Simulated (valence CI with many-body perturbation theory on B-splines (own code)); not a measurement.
**No⁶⁹⁺ in brief**

Level of theory: valence CI with perturbative core correlation (CI+MBPT): five valence electrons over a frozen Dirac-Fock core [Ar] 3d10, a basis of 9 s, 9 p, 8 d, 6 f, 3 g, 1 h functions for each j, with the one-electron correlation potential Σ1, the two-electron term Σ2, the three-electron term Σ3, Breit, model QED; selected CI, second order for the rest, scaled by the run's own slope (own B-spline code, finite nucleus).

No measured spectrum was set against this ion. As an estimate, large intervals hold to a few tenths of a per cent, small ones and those within an open d or f shell to about a per cent. Among the levels kept, up to 680 cm⁻¹ of a level comes from second order outside the variational space, and about a tenth of that is noise between levels of different J, which matters for small intervals.

Levels are named by their leading jj configuration (3d3/2^4 stands for four electrons in 3d with j = 3/2), which in mixed levels can hold well under half, so a name can repeat and another be missing.

Rates and lifetimes use the calculated energies. Strong lines usually hold to 10 to 20 %, long lifetimes can be off by a factor of two.

Task: What is the ground level?

Result: (4s^2 4p1/2^2 4p3/2) J=3/2, composition 49 % 4s2.4p3 2P° + 27 % 4s2.4p3 2D° + 23 % 4s2.4p3 4S°, g = 1.331.

Task: Where does the other parity begin?

Result: At (4s^2 4p1/2^2 4d3/2) J=3/2, 2086.4 × 10³ cm⁻¹.

Task: Among levels below 8389.8 × 10³ cm⁻¹, which E1 lines absorb most strongly from the ground level?

Result: to (4s^2 4p1/2 4p3/2 4d3/2) J=5/2 at 1.496 nm, f = 0.875; to (4s^2 4p1/2 4p3/2 4d3/2) J=3/2 at 1.489 nm, f = 0.847; to (4s 4p1/2^2 4p3/2^2) J=3/2 at 1.659 nm, f = 0.355.

Task: How well does LS coupling describe the low levels?

Result: Among the lowest 20 levels the leading LS term, summed over configurations, holds 55 % on average. For single configurations the figures are 54 % in LS and 98 % in jj coupling. Terms mix most in the J = 5/2 level at 3045.5 × 10³ cm⁻¹, where the leading one holds 36 %.

Task: What is the ionisation energy?

Result: 5113 eV; NIST lists 5110 ± 50 eV (theoretical).

Run time: the calculation behind this took 71 s on one thread of Arm Neoverse V1. The host was shared, so the time is rough.
